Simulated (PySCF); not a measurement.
HF2O (SMILES F[OH+]F), charge +1, singlet, at a GFN2-xTB geometry; R2SCAN/6-31G** (PySCF).

PySCF was given this input:
```python
from pyscf import gto, scf, dft

mol = gto.M(
    atom='''
F    -0.02102198    1.09099780   -0.29497178
O     0.15918872    0.00284033    0.49466221
F    -0.05000597   -1.09574117   -0.27308818
H    -0.63425824    0.01996772    1.15524200
''',
    basis='6-31g**',
    charge=1,
    verbose=4,
    symmetry=True,
)

mf = dft.RKS(mol)
mf.xc = 'r2scan'
mf.irrep_nelec = {"A'": 14, 'A"': 12}
mf.kernel()
mf.analyze()
```

What the program printed (banner, timings and long lists left out):

```
PySCF version 2.14.0

[INPUT] verbose = 4
[INPUT] num. atoms = 4
[INPUT] num. electrons = 26
[INPUT] charge = 1
[INPUT] spin (= nelec alpha-beta = 2S) = 0
[INPUT] symmetry True subgroup None
[INPUT] Mole.unit = angstrom
[INPUT] Symbol           X                Y                Z      unit          X                Y                Z       unit  Magmom
[INPUT]  1 F     -0.021021980000   1.090997800000  -0.294971780000 AA   -0.039725784796   2.061687044503  -0.557415878675 Bohr   0.0
[INPUT]  2 O      0.159188720000   0.002840330000   0.494662210000 AA    0.300823082920   0.005367445803   0.934776101072 Bohr   0.0
[INPUT]  3 F     -0.050005970000  -1.095741170000  -0.273088180000 AA   -0.094497587893  -2.070650714710  -0.516061868056 Bohr   0.0
[INPUT]  4 H     -0.634258240000   0.019967720000   1.155242000000 AA   -1.198574365849   0.037733522132   2.183090987595 Bohr   0.0

nuclear repulsion = 84.8758510297737
point group symmetry = Cs
symmetry origin: [-2.09969568e-09  2.09969586e-09  2.79959422e-09]
symmetry axis x: [ 0.99972952 -0.01344079 -0.0189797 ]
symmetry axis y: [0.01911157 0.0097518  0.9997698 ]
symmetry axis z: [-0.01325261 -0.99986211  0.01000603]
num. orbitals of irrep A' = 28
num. orbitals of irrep A" = 19
number of shells = 21
number of NR pGTOs = 88
number of NR cGTOs = 47
basis = 6-31g**
ecp = {}

******** <class 'pyscf.dft.rks_symm.SymAdaptedRKS'> ********
method = SymAdaptedRKS
initial guess = minao
damping factor = 0
level_shift factor = 0
DIIS = <class 'pyscf.scf.diis.CDIIS'>
diis_start_cycle = 1
diis_space = 8
diis_damp = 0
SCF conv_tol = 1e-09
SCF conv_tol_grad = None
SCF max_cycles = 50
direct_scf = True
direct_scf_tol = 1e-13
XC library pyscf.dft.libxc version 7.1.2
    S. Lehtola, C. Steigemann, M. J. T. Oliveira, and M. A. L. Marques,  SoftwareX 7, 1–5 (2018)
XC functionals = r2scan
    J. W. Furness, A. D. Kaplan, J. Ning, J. P. Perdew, and J. Sun,  J. Phys. Chem. Lett. 11, 8208–8215 (2020)
    J. W. Furness, A. D. Kaplan, J. Ning, J. P. Perdew, and J. Sun,  J. Phys. Chem. Lett. 11, 9248–9248 (2020)
    J. W. Furness, A. D. Kaplan, J. Ning, J. P. Perdew, and J. Sun,  J. Phys. Chem. Lett. 11, 8208–8215 (2020)
    J. W. Furness, A. D. Kaplan, J. Ning, J. P. Perdew, and J. Sun,  J. Phys. Chem. Lett. 11, 9248–9248 (2020)
radial grids:
    Treutler-Ahlrichs [JCP 102, 346 (1995); DOI:10.1063/1.469408] (M4) radial grids

becke partition: Becke, JCP 88, 2547 (1988); DOI:10.1063/1.454033
pruning grids: <function nwchem_prune>
grids dens level: 3
symmetrized grids: True
atomic radii adjust function: <function treutler_atomic_radii_adjust>
small_rho_cutoff = 0
Freeze 26 electrons in irreps ["A'", 'A"']
    0 free electrons in irreps
Set gradient conv threshold to 3.16228e-05
Initial guess from minao.
tot grids = 52416
init E= -275.557999724989
HOMO (A") = -0.0793364312668698  LUMO (A') = -0.362562226863085  gap/eV = -7.70697

WARN: A' LUMO -0.362562226863085 < system HOMO -0.0793364312668698

WARN: A" HOMO -0.0793364312668698 > system LUMO -0.362562226863085

cycle= 1 E= -274.145052068266  delta_E= 1.41  |g|= 0.459  |ddm|= 2.66
HOMO (A") = -0.42707855463696  LUMO (A') = -0.66832764936045  gap/eV = -6.56472

WARN: A' LUMO -0.66832764936045 < system HOMO -0.42707855463696

WARN: A" HOMO -0.42707855463696 > system LUMO -0.66832764936045

cycle= 2 E= -273.893036706791  delta_E= 0.252  |g|= 1.23  |ddm|= 0.956
HOMO (A") = -0.38200345942687  LUMO (A') = -0.668068531651606  gap/eV = -7.78423

WARN: A' LUMO -0.668068531651606 < system HOMO -0.38200345942687

WARN: A" HOMO -0.38200345942687 > system LUMO -0.668068531651606

cycle= 3 E= -274.187188563258  delta_E= -0.294  |g|= 0.156  |ddm|= 0.766
HOMO (A") = -0.381415812003956  LUMO (A') = -0.6657530812617  gap/eV = -7.73721

WARN: A' LUMO -0.6657530812617 < system HOMO -0.381415812003956

WARN: A" HOMO -0.381415812003956 > system LUMO -0.6657530812617

cycle= 4 E= -274.192050361915  delta_E= -0.00486  |g|= 0.0405  |ddm|= 0.171
HOMO (A") = -0.380225392133645  LUMO (A') = -0.664971622848131  gap/eV = -7.74834

WARN: A' LUMO -0.664971622848131 < system HOMO -0.380225392133645

WARN: A" HOMO -0.380225392133645 > system LUMO -0.664971622848131

cycle= 5 E= -274.192423300704  delta_E= -0.000373  |g|= 0.006  |ddm|= 0.0375
HOMO (A") = -0.379979632772229  LUMO (A') = -0.664792822834982  gap/eV = -7.75016

WARN: A' LUMO -0.664792822834982 < system HOMO -0.379979632772229

WARN: A" HOMO -0.379979632772229 > system LUMO -0.664792822834982

cycle= 6 E= -274.192431288192  delta_E= -7.99e-06  |g|= 0.000967  |ddm|= 0.00398
HOMO (A") = -0.380168118898377  LUMO (A') = -0.664958235979128  gap/eV = -7.74953

WARN: A' LUMO -0.664958235979128 < system HOMO -0.380168118898377

WARN: A" HOMO -0.380168118898377 > system LUMO -0.664958235979128

cycle= 7 E= -274.192431482208  delta_E= -1.94e-07  |g|= 0.000175  |ddm|= 0.00108
HOMO (A") = -0.38013521492531  LUMO (A') = -0.664930508343536  gap/eV = -7.74967

WARN: A' LUMO -0.664930508343536 < system HOMO -0.38013521492531

WARN: A" HOMO -0.38013521492531 > system LUMO -0.664930508343536

cycle= 8 E= -274.192431487153  delta_E= -4.94e-09  |g|= 5.69e-05  |ddm|= 0.00017
HOMO (A") = -0.380136811023586  LUMO (A') = -0.66493285986687  gap/eV = -7.74970

WARN: A' LUMO -0.66493285986687 < system HOMO -0.380136811023586

WARN: A" HOMO -0.380136811023586 > system LUMO -0.66493285986687

cycle= 9 E= -274.192431487868  delta_E= -7.15e-10  |g|= 3.02e-06  |ddm|= 3.84e-05
HOMO (A") = -0.380136780208585  LUMO (A') = -0.664932690037705  gap/eV = -7.74969

WARN: A' LUMO -0.664932690037705 < system HOMO -0.380136780208585

WARN: A" HOMO -0.380136780208585 > system LUMO -0.664932690037705

Extra cycle  E= -274.192431487867  delta_E= 1.25e-12  |g|= 3.24e-06  |ddm|= 4.15e-06
converged SCF energy = -274.192431487867
**** SCF Summaries ****
Total Energy =                        -274.192431487866543
Nuclear Repulsion Energy =              84.875851029773656
One-electron Energy =                 -541.198191048129729
Two-electron Energy =                  182.129908530489530
Two-electron Coulomb Energy =          211.357982954444083
DFT Exchange-Correlation Energy =      -29.228074423954560
HOMO-LUMO gap [eV] =                    -7.749691439277319
Wave-function symmetry = A'
occupancy for each irrep:     A'   A"
                               7    6
**** MO energy ****
MO #1 (A' #1), energy= -24.9116238896903 occ= 2
MO #2 (A" #1), energy= -24.9116178926339 occ= 2
MO #3 (A' #2), energy= -19.4766048848307 occ= 2
MO #4 (A' #3), energy= -1.65518069260549 occ= 2
MO #5 (A" #2), energy= -1.52389796338807 occ= 2
MO #6 (A' #4), energy= -1.26653813967006 occ= 2
MO #7 (A' #5), energy= -0.948413540125339 occ= 2
MO #8 (A" #3), energy= -0.915310139318781 occ= 2
MO #9 (A' #6), energy= -0.862682216876665 occ= 2
MO #10 (A" #4), energy= -0.747427292093333 occ= 2
MO #11 (A' #7), energy= -0.727169491447999 occ= 2
MO #12 (A" #5), energy= -0.715824712228697 occ= 2
MO #13 (A" #6), energy= -0.380136780208585 occ= 2
MO #14 (A' #8), energy= -0.664932690037705 occ= 0
MO #15 (A' #9), energy= -0.430047283647106 occ= 0
MO #16 (A' #10), energy= -0.248263991588854 occ= 0
MO #17 (A' #11), energy= 0.402196333643944 occ= 0
MO #18 (A" #7), energy= 0.442504409243365 occ= 0
MO #19 (A' #12), energy= 0.496561961064064 occ= 0
MO #20 (A' #13), energy= 0.554251152201119 occ= 0
MO #21 (A' #14), energy= 0.736799341578598 occ= 0
 ** Mulliken pop on meta-lowdin orthogonal AOs  **
 ** Mulliken pop  **
 ** Mulliken atomic charges  **
charge of    0F =      0.14594
charge of    1O =      0.22110
charge of    2F =      0.14594
charge of    3H =      0.48701

WARN: System has nonzero charge 1; the dipole moment is origin-dependent.
Location of origin: [0. 0. 0.]

Dipole moment(X, Y, Z, Debye): -1.43553,  0.04067,  2.16239
```
